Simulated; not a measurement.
`[SeH]C1CO1` + `BBCC` → `CCB[SeH]` + `BC1CO1`  (redistribution)

Isolated molecules relaxed with PBE0-D4/def2-TZVP; ΔE leaves out vibrations. CCSD(T)/CBS adds triple-zeta CCSD(T) − MP2 to the extrapolated MP2 energy (def2 sets, frozen cores). DFT in def2-TZVPP. B3LYP here is the variant with VWN-RPA as its local correlation; programs differ in this. For Se outer-core shells are correlated without core-valence functions, which leaves a few kJ/mol of doubt a bond. Scalar relativity is left out up to krypton. Each species was taken in one conformer, which may not be the lowest.

Q: Is it downhill or uphill in electronic energy at CCSD(T)/CBS, and by how much? (Best estimate.)

A: The calculation gave: Downhill: ΔE = -1.66 eV.

Q: What do these levels give: r2SCAN-D4, B3LYP-D4, ωB97X-V, ωB97M-V, PBE, HF/def2-TZVPP, MP2/def2-TZVPP, CCSD/def2-TZVPP, CCSD(T)/def2-TZVPP, MP2/def2-QZVPP, SCS-MP2/def2-QZVPP, MP2/CBS(def2)? (Best estimate.)

A: the program gave: r2SCAN-D4 -1.61, B3LYP-D4 -1.56, ωB97X-V -1.54, ωB97M-V -1.60, PBE -1.56, HF/def2-TZVPP -1.58, MP2/def2-TZVPP -1.73, CCSD/def2-TZVPP -1.62, CCSD(T)/def2-TZVPP -1.65, MP2/def2-QZVPP -1.73, SCS-MP2/def2-QZVPP -1.66, MP2/CBS(def2) -1.74 eV.

Largest T1 diagnostic among the species: 0.012.

In def2-TZVPP, CCSD(T) changes the Hartree–Fock value by −0.07 eV (the triples alone add −0.03 eV) and MP2 changes it by −0.15 eV. From PBE to PBE0 (25 % exact exchange), in def2-TZVPP and without D4, ΔE moves by −0.03 eV.

Wall times of runs on species here (8 to 12 atoms): PBE0-D4/def2-TZVPP single point (4 runs), 1.5 to 2.9 s each; wB97X-V/def2-TZVPP single point (4 runs), 3.8 to 7.5 s each; PBE0-D4/def2-TZVP relaxation (4 runs), 16 to 52 s each; CCSD(T)/def2-TZVPP single point (4 runs), 40 s to 3.2 min each. They ran on 2 to 4 threads of various AMD EPYC, Arm Neoverse and Intel Xeon processors. The hosts were shared with other jobs. The program was a development build.
